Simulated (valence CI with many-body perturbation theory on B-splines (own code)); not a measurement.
# Energy levels of Fm68+

Calculated by configuration interaction combined with many-body perturbation theory (CI+MBPT): four valence electrons over a frozen Dirac-Fock core [Ar] 3d10, radial functions for each j: 11 s, 11 p, 10 d, 8 f, 5 g, 2 h, with the one-electron correlation potential Σ1, the two-electron term Σ2, the three-electron term Σ3, Breit, model QED; selected CI, second order for the rest, scaled by the run's own slope (own B-spline code, finite nucleus).

The last digits are not significant, and no measured levels were compared; by estimate large intervals hold to a few tenths of a per cent, small ones and those within an open d or f shell to about a per cent. Among the levels kept, up to 610 cm⁻¹ of a level comes from second order outside the variational space, and about a tenth of that is noise between levels of different J, which matters for small intervals.

Levels 136 to 174 of 174, with energies above the lowest level, (4s^2 4p1/2^2) J=0. "Leading %" is the weight of the configuration and term that name the level; weights of strongly mixed levels are sums over their largest components and can fall short. In the jj column 3d3/2^4 stands for four electrons in 3d with j = 3/2. Lifetimes count E1, E2, E3, M1 and M2 decay at the calculated energies, and are blank where another channel may lead or the interval is too uncertain; long ones can be off by a factor of two.

```csv
No.,Configuration,Term,J,E (eV),Leading %,g,Lifetime,Leading jj
136,4s.4p2.4f,3H°,6,1805.7,63,1.217,1.84 ps,4s 4p1/2 4p3/2 4f7/2 (99 %)
137,4s.4p2.4f,3D°,1,1806.3,56,0.791,127 fs,4s 4p1/2 4p3/2 4f5/2 (85 %)
138,4s.4p2.4f,3F°,2,1808.8,35,0.998,338 fs,4s 4p1/2 4p3/2 4f7/2 (73 %)
139,4s.4p2.4f,3F°,4,1810.1,54,1.169,655 fs,4s 4p1/2 4p3/2 4f7/2 (81 %)
140,4s.4p2.4f,3G°,5,1810.1,57,1.176,1.38 ps,4s 4p1/2 4p3/2 4f7/2 (82 %)
141,4s.4p2.4f,1F°,3,1812.9,39,1.029,185 fs,4s 4p1/2 4p3/2 4f7/2 (54 %)
142,4s.4p2.4f,3D°,3,1814.6,29,1.080,155 fs,4s 4p1/2 4p3/2 4f7/2 (52 %)
143,4s.4p2.4f,1D°,2,1820.3,44,0.961,650 fs,4s 4p1/2 4p3/2 4f7/2 (90 %)
144,4s.4p2.4f,1P°,1,1824.4,43,0.888,1.07 ps,4s 4p1/2 4p3/2 4f7/2 (90 %)
145,4s.4p2.4f,1G°,4,1826.6,36,1.071,175 fs,4s 4p1/2 4p3/2 4f7/2 (86 %)
146,4s.4p2.4f,3G°,5,1827.0,38,1.087,166 fs,4s 4p1/2 4p3/2 4f7/2 (94 %)
147,4s.4p2.4f,3D°,3,1827.5,39,1.118,138 fs,4s 4p1/2 4p3/2 4f7/2 (77 %)
148,4s.4p2.4f,3F°,4,1828.7,31,1.159,107 fs,4s 4p1/2 4p3/2 4f7/2 (96 %)
149,4s.4p2.4f,3P°,2,1830.8,38,1.239,162 fs,4s 4p1/2 4p3/2 4f7/2 (91 %)
150,4s.4p2.4f,3F°,3,1834.7,37,1.109,112 fs,4s 4p1/2 4p3/2 4f7/2 (93 %)
151,4p2.4d2,3F,2,1836.0,40,0.769,2.50 ps,4p1/2^2 4d3/2^2 (98 %)
152,4p4,3P,1,1847.6,94,1.468,54.0 fs,4p1/2 4p3/2^3 (94 %)
153,4p4,1D,2,1848.5,60,1.148,67.6 fs,4p1/2 4p3/2^3 (88 %)
154,4p2.4d2,3P,0,1850.9,58,,2.41 ps,4p1/2^2 4d3/2^2 (98 %)
155,4s.4p.4d2,5D°,4,1857.9,28,1.277,314 fs,4s 4p1/2 4d5/2^2 (89 %)
156,4s.4p.4d2,3D°,2,1863.6,25,1.327,371 fs,4s 4p1/2 4d5/2^2 (93 %)
157,4s2.4d.4f,3H°,4,1865.2,78,0.833,77.6 fs,4s^2 4d3/2 4f5/2 (94 %)
158,4s.4p.4d2,3G°,5,1867.4,36,1.196,400 fs,4s 4p1/2 4d5/2^2 (90 %)
159,4s2.4d.4f,3F°,2,1871.5,54,0.826,67.7 fs,4s^2 4d3/2 4f5/2 (92 %)
160,4s.4p.4d2,3D°,3,1874.1,26,1.207,372 fs,4s 4p1/2 4d5/2^2 (93 %)
161,4s.4p.4d2,3P°,0,1878.1,76,,406 fs,4s 4p1/2 4d5/2^2 (98 %)
162,4s2.4d.4f,3G°,3,1880.3,69,0.825,71.6 fs,4s^2 4d3/2 4f5/2 (92 %)
163,4s.4p.4d2,3G°,4,1881.4,27,1.059,323 fs,4s 4p1/2 4d5/2^2 (90 %)
164,4s.4p.4d2,3F°,2,1881.6,26,1.054,353 fs,4s 4p1/2 4d5/2^2 (94 %)
165,4s.4p.4d2,3P°,1,1883.3,30,1.170,323 fs,4s 4p1/2 4d5/2^2 (94 %)
166,4s.4p.4d2,3D°,3,1884.1,32,1.137,262 fs,4s 4p1/2 4d5/2^2 (87 %)
167,4s2.4d.4f,3D°,1,1890.1,38,0.925,77.8 fs,4s^2 4d3/2 4f5/2 (80 %)
168,4s.4p.4d2,3P°,1,1890.6,36,1.228,228 fs,4s 4p1/2 4d5/2^2 (83 %)
169,4s.4p2.4d,3D,2,1899.7,24,1.384,73.9 fs,4s 4p3/2^2 4d3/2 (95 %)
170,4s.4p2.4d,5P,1,1900.5,41,1.801,77.6 fs,4s 4p3/2^2 4d3/2 (99 %)
171,4s2.4d.4f,3G°,4,1902.4,34,1.064,73.2 fs,4s^2 4d3/2 4f7/2 (92 %)
172,4s.4p2.4d,5D,3,1903.9,25,1.286,83.9 fs,4s 4p3/2^2 4d3/2 (97 %)
173,4s2.4d.4f,3F°,3,1907.4,48,1.142,70.5 fs,4s^2 4d3/2 4f7/2 (91 %)
174,4s2.4d.4f,3H°,5,1907.9,66,1.037,85.2 fs,4s^2 4d3/2 4f7/2 (90 %)
```

Where two levels of one J and parity lie close, their mixing, g and order are uncertain.

The run behind this needed 2.6 min on one thread of Arm Neoverse V1. The host was shared with other jobs, which can slow a run.
